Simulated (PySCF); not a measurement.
I2, triplet, geometry from GFN2-xTB (a higher spin typed on purpose: for a closed-shell molecule this is an excited state) (core potentials on I); PBE0/def2-SVPD, IEF-PCM(2-propanol) (PySCF).

Here is a job for PySCF.
```python
from pyscf import gto, scf, dft, solvent

mol = gto.Mole()
mol.atom = '''
    I    -0.000000   -0.000000   -1.584197
    I     0.000000    0.000000    1.584197
'''
mol.basis = 'def2-svpd'
mol.ecp = {'I': 'def2-svpd'}
mol.charge = 0
mol.spin = 2
mol.verbose = 4
mol.build()

mf = dft.UKS(mol)
mf.xc = 'pbe0'
mf = mf.PCM()
mf.with_solvent.method = 'IEF-PCM'
mf.with_solvent.eps = 19.264
mf.kernel()
```

It wrote (shortened):

```
PySCF version 2.14.0

[INPUT] verbose = 4
[INPUT] num. atoms = 2
[INPUT] num. electrons = 50
[INPUT] charge = 0
[INPUT] spin (= nelec alpha-beta = 2S) = 2
[INPUT] symmetry False subgroup None
[INPUT] Mole.unit = angstrom
[INPUT] Symbol           X                Y                Z      unit          X                Y                Z       unit  Magmom
[INPUT]  1 I      0.000000000000   0.000000000000  -1.584197000000 AA    0.000000000000   0.000000000000  -2.993698457358 Bohr   0.0
[INPUT]  2 I      0.000000000000   0.000000000000   1.584197000000 AA    0.000000000000   0.000000000000   2.993698457358 Bohr   0.0

nuclear repulsion = 104.385930798064
number of shells = 26
number of NR pGTOs = 140
number of NR cGTOs = 70
basis = def2-svpd
ecp = {'I': 'def2-svpd'}

******** <class 'pyscf.solvent._attach_solvent.PCMUKS'> ********
method = PCMUKS
initial guess = minao
damping factor = 0
level_shift factor = 0
DIIS = <class 'pyscf.scf.diis.CDIIS'>
diis_start_cycle = 1
diis_space = 8
diis_damp = 0
SCF conv_tol = 1e-09
SCF conv_tol_grad = None
SCF max_cycles = 50
direct_scf = True
direct_scf_tol = 1e-13
number electrons alpha = 26  beta = 24
XC library pyscf.dft.libxc version 7.1.2
    S. Lehtola, C. Steigemann, M. J. T. Oliveira, and M. A. L. Marques,  SoftwareX 7, 1–5 (2018)
XC functionals = pbe0
    C. Adamo and V. Barone,  J. Chem. Phys. 110, 6158 (1999)
    M. Ernzerhof and G. E. Scuseria,  J. Chem. Phys. 110, 5029 (1999)
radial grids:
    Treutler-Ahlrichs [JCP 102, 346 (1995); DOI:10.1063/1.469408] (M4) radial grids

becke partition: Becke, JCP 88, 2547 (1988); DOI:10.1063/1.454033
pruning grids: <function nwchem_prune>
grids dens level: 3
symmetrized grids: False
atomic radii adjust function: <function treutler_atomic_radii_adjust>
small_rho_cutoff = 0
******** <class 'pyscf.solvent.pcm.PCM'> (In testing) ********

WARN: PCM is an experimental feature. It is still in testing.
Features and APIs may be changed in the future.

lebedev_order = 29 (302 grids per sphere)
eps = 19.264
frozen = False
Set gradient conv threshold to 3.16228e-05
tot grids = 43920
PCM E_diel = -0.996006357359839
Solvent Energy = -0.996006357359839
init E= -533.138648859243

PCM E_diel = -0.00315093986722078
Solvent Energy = -0.00315093986722078
cycle= 1 E= -593.355241709787  delta_E= -60.2  |g|= 2.64  |ddm|= 8.71
PCM E_diel = -0.0185215795167559
Solvent Energy = -0.0185215795167559
cycle= 2 E= -594.36458184507  delta_E= -1.01  |g|= 1.68  |ddm|= 7.18
PCM E_diel = -0.0019426442871432
Solvent Energy = -0.0019426442871432
cycle= 3 E= -595.378066405897  delta_E= -1.01  |g|= 0.171  |ddm|= 2.65
PCM E_diel = -0.000953479020824889
Solvent Energy = -0.000953479020824889
cycle= 4 E= -595.395292319631  delta_E= -0.0172  |g|= 0.0382  |ddm|= 0.446
PCM E_diel = -0.0011422822157837
Solvent Energy = -0.0011422822157837
cycle= 5 E= -595.396325211566  delta_E= -0.00103  |g|= 0.00833  |ddm|= 0.0608
PCM E_diel = -0.00108436619772005
Solvent Energy = -0.00108436619772005
cycle= 6 E= -595.396373249934  delta_E= -4.8e-05  |g|= 0.000424  |ddm|= 0.0136
PCM E_diel = -0.0010863047358147
Solvent Energy = -0.0010863047358147
cycle= 7 E= -595.396373497232  delta_E= -2.47e-07  |g|= 7e-05  |ddm|= 0.00141
PCM E_diel = -0.00108618341840892
Solvent Energy = -0.00108618341840892
cycle= 8 E= -595.396373506144  delta_E= -8.91e-09  |g|= 1.06e-05  |ddm|= 0.000241
PCM E_diel = -0.00108618681121299
Solvent Energy = -0.00108618681121299
cycle= 9 E= -595.396373506319  delta_E= -1.75e-10  |g|= 1.48e-06  |ddm|= 4.06e-05
PCM E_diel = -0.00108618252403223
Solvent Energy = -0.00108618252403223
Extra cycle  E= -595.396373506336  delta_E= -1.69e-11  |g|= 1.03e-06  |ddm|= 1.26e-05
converged SCF energy = -595.396373506336  <S^2> = 2.0061882  2S+1 = 3.0041226
```
